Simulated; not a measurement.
**Abstraction of Cl: C2H5ClSi2 + SiH2(CH3) → C2H5Si2 + SiH2(CH3)Cl**

Species: C2H5ClSi2 `[SiH3]C#C[SiH2]Cl`, singlet; SiH2(CH3), doublet; C2H5Si2 `[SiH2]C#C[SiH3]`, doublet; SiH2(CH3)Cl ((chlorosilyl)methane), singlet. A radical takes Cl: the energy is the difference in strength between two Si–Cl bonds in different surroundings.

Shapes, held fixed at every level: PBE0-D4/def2-TZVP. Programs: an electronic-structure code. Electronic energies: no zero-point or thermal term.

```tsv
level	kind	ΔE (kJ/mol)	core time (sum over the molecules)
HF/def2-TZVPP	Hartree–Fock	-16.3	–
SPW92/def2-TZVPP	LDA	-24.1	16 s
PBE-D4/def2-TZVPP	GGA	-20.7	30 s
r2SCAN-D4/def2-TZVPP	meta-GGA	-21.0	57 s
B3LYP-D4/def2-TZVPP	global hybrid	-19.2	51 s
wB97X-V/def2-TZVPP	range-separated hybrid	-16.4	94 s
B2PLYP/def2-TZVPP	double hybrid	-16.0	62 s
```

B2PLYP/def2-TZVPP gives ΔE = -16.0 kJ/mol; the levels span -24.1 to -16.0. The median of the levels is -19.2. No measured value is set beside it here. Spin contamination: C2H5Si2 (⟨S²⟩ up to 0.88). Open shells run unrestricted unless RO is named. Core time is wall time times threads, on shared x86 and Arm servers, and rough.

Time and hardware: 30 timed runs behind this (inputs of 7 to 10 atoms) needed 1.1 s to 2.7 min of wall time each (median 6.3 s), on 2 to 4 threads of Arm Neoverse V1 (where recorded), plus one NVIDIA H100 GPU for one of the runs. Some hosts and some GPUs were shared, so the times are rough. The program was a development build.
